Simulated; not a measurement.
All-electron atom: the hassium ion Hs3+ in [Rn] 5f14 6d4 7s1.

All-electron calculation, scalar-relativistic Kohn-Sham, PBE, spin-polarised, spherical densities, finite nucleus; open shells are filled with parallel spins first (spin-orbit coupling, left out, can overturn this in heavy ions); Fermi nuclear charge, rms radius 5.97 fm (estimated from 0.836 A^(1/3) + 0.57 fm). Program: a radial shooting solver on a logarithmic mesh with Libxc functionals.

Energy parts (eV):
part                       energy
total                 -1157114.75
kinetic                1486100.59
electron-nucleus      -3039877.56
Hartree                 413954.33
exchange-correlation    -17292.11

Orbitals (lengths in bohr, moments of r in powers of bohr; r(max) is where P^2 peaks; r(90%) holds 90 % of the orbital's charge):
| orbital | occ. | eigenvalue (eV) | r(max) | r(90%) | <r^2> |
|---|---|---|---|---|---|
| 1s up | 1 | -174156.8 | 0.005804 | 0.0199 | 0.0001598 |
| 1s down | 1 | -174156.8 | 0.005804 | 0.0199 | 0.0001598 |
| 2s up | 1 | -34848.98 | 0.03683 | 0.0696 | 0.002334 |
| 2s down | 1 | -34848.85 | 0.03683 | 0.0696 | 0.002334 |
| 2p up | 3 | -26860.05 | 0.03347 | 0.0717 | 0.002340 |
| 2p down | 3 | -26859.93 | 0.03347 | 0.0717 | 0.002340 |
| 3s up | 1 | -9261.680 | 0.1060 | 0.169 | 0.01511 |
| 3s down | 1 | -9261.628 | 0.1060 | 0.169 | 0.01511 |
| 3p up | 3 | -7117.572 | 0.1133 | 0.185 | 0.01764 |
| 3p down | 3 | -7117.520 | 0.1133 | 0.185 | 0.01764 |
| 3d up | 5 | -5711.073 | 0.09360 | 0.175 | 0.01498 |
| 3d down | 5 | -5710.978 | 0.09360 | 0.175 | 0.01498 |
| 4s up | 1 | -2607.311 | 0.2348 | 0.350 | 0.06771 |
| 4s down | 1 | -2607.195 | 0.2348 | 0.350 | 0.06771 |
| 4p up | 3 | -1912.287 | 0.2598 | 0.392 | 0.08396 |
| 4p down | 3 | -1912.181 | 0.2598 | 0.392 | 0.08395 |
| 4d up | 5 | -1376.476 | 0.2623 | 0.413 | 0.09054 |
| 4d down | 5 | -1376.350 | 0.2623 | 0.413 | 0.09054 |
| 4f up | 7 | -863.7433 | 0.2220 | 0.408 | 0.08286 |
| 4f down | 7 | -863.6231 | 0.2220 | 0.408 | 0.08286 |
| 5s up | 1 | -669.8603 | 0.4707 | 0.685 | 0.2657 |
| 5s down | 1 | -669.5880 | 0.4707 | 0.686 | 0.2657 |
| 5p up | 3 | -441.4161 | 0.5347 | 0.793 | 0.3520 |
| 5p down | 3 | -441.1780 | 0.5347 | 0.793 | 0.3520 |
| 5d up | 5 | -250.2149 | 0.5903 | 0.920 | 0.4597 |
| 5d down | 5 | -249.9711 | 0.5903 | 0.919 | 0.4591 |
| 5f up | 7 | -75.0033 | 0.6696 | 1.23 | 0.7555 |
| 5f down | 7 | -74.4157 | 0.6691 | 1.21 | 0.7419 |
| 6s up | 1 | -136.8686 | 0.9536 | 1.45 | 1.173 |
| 6s down | 1 | -135.6480 | 0.9509 | 1.44 | 1.157 |
| 6p up | 3 | -79.4222 | 1.161 | 1.84 | 1.847 |
| 6p down | 3 | -77.0449 | 1.152 | 1.81 | 1.806 |
| 6d up | 4 | -35.3711 | 1.539 | 2.65 | 3.679 |
| 6d down | 0 | -31.9095 | 1.517 | 2.66 | 3.674 |
| 6f up | 0 | -11.3980 | 3.274 | 5.67 | 16.47 |
| 7s up | 1 | -34.6206 | 2.155 | 3.32 | 6.138 |
| 7s down | 0 | -31.2272 | 2.171 | 3.36 | 6.280 |
| 7p up | 0 | -22.7006 | 2.792 | 4.33 | 10.37 |

The highest occupied level is 7s up at -34.621 eV. The spin density at the nucleus is 1381 e/bohr^3 (1s 4, 2s -8, 3s 4, 4s 6, 5s 2, 6s -160, 7s 1533). Spin moment in Bohr magnetons: 5. Summed over all electrons, <r^2> = 54.87 bohr^2, which gives a Langevin (diamagnetic) susceptibility term of -43.5 x 10^-6 cm^3/mol. The electron density at the nucleus is 2.821e+07 e/bohr^3 (large components only). For comparison, the ionisation energy in NIST's Atomic Spectra Database is 37.7 eV (semi-empirical). In exact Kohn-Sham theory the highest level is minus the ionisation energy, but local and semilocal functionals leave it too shallow, through self-interaction and a potential that decays too fast; potentials with the right tail come closer. The density falls to 0.001 e/bohr^3 at r = 3.74 bohr.

The run behind this needed 0.6 s of wall time on one thread (processor not recorded).
